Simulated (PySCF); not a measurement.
A series of related compounds: `C[Si](C)(C)C`, C₄H₁₂Si; SMILES S=C=N[Si](N=C=S)(N=C=S)N=C=S, C₄N₄S₄Si; Si(OEt)4, C₈H₂₀O₄Si; Si(vinyl)4, C₈H₁₂Si; `CC[Si](CC)(CC)CC`, C₈H₂₀Si; Si(CF3)4 (FC(F)(F)[Si](C(F)(F)F)(C(F)(F)F)C(F)(F)F, C₄F₁₂Si).

[PySCF: PBE0-D3(BJ)/def2-SVP structure; shieldings: GIAO KT2/pcSseg-1; single conformer; no solvent; non-relativistic Hamiltonian; equivalent nuclei averaged]

Scale: 29Si (σ = 361.05 ppm) vs TMS (reference shieldings calculated alike).

Problem. How does the 29Si shift change along the series?

Solution. 
| compound | change | δ (ppm) | HOMO–LUMO gap (eV) |
| --- | --- | --- | --- |
| SiMe4 | base | 0.0 | 7.34 |
| Si(NCS)4 | ligand (all four): Me to NCS | -178.6 | 4.23 |
| Si(OEt)4 | ligand (all four): Me to OEt | -85.7 | 6.70 |
| Si(vinyl)4 | ligand (all four): Me to vinyl | -31.0 | 4.64 |
| SiEt4 | ligand (all four): Me to Et | 5.0 | 6.69 |
| Si(CF3)4 | ligand (all four): Me to CF3 | -59.6 | 7.20 |

Run times: 6 timed runs behind this (KT2/pcSseg-1 NMR shielding; inputs of 13 to 33 atoms) took 18 s to 2.2 min of wall time each (median 28 s), on 1 to 2 threads of various AMD EPYC, Arm Neoverse and Intel Xeon processors. The hosts were shared with other jobs, which can slow a run.
